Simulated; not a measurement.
CH4MgOS (`C[O][Mg][SH]`). Total charge 0; spin multiplicity 1. Correlated methods include outer-core shells of Mg, which these sets cover unevenly.

```xyz
8

C    -1.634    0.687   -0.181
O    -0.394    0.149    0.081
Mg    1.186   -0.538    0.416
S     3.236   -1.432    0.876
H    -1.556    1.658   -0.690
H    -2.234    0.030   -0.826
H    -2.210    0.849    0.741
H     3.608   -1.403   -0.417
```

**Question.** Give the diagnostics of a CCSD(T)/def2-TZVPP run (frozen core). (Best estimate.)

**Answer.** The calculation gave: T1 = 0.0105, largest single amplitude 0.022, largest double 0.039, (T) share of the correlation energy 3.1 %, 9 CCSD cycles. The RHF solution is stable towards an unrestricted one. T1 lies under the customary mark of 0.02 for closed shells.
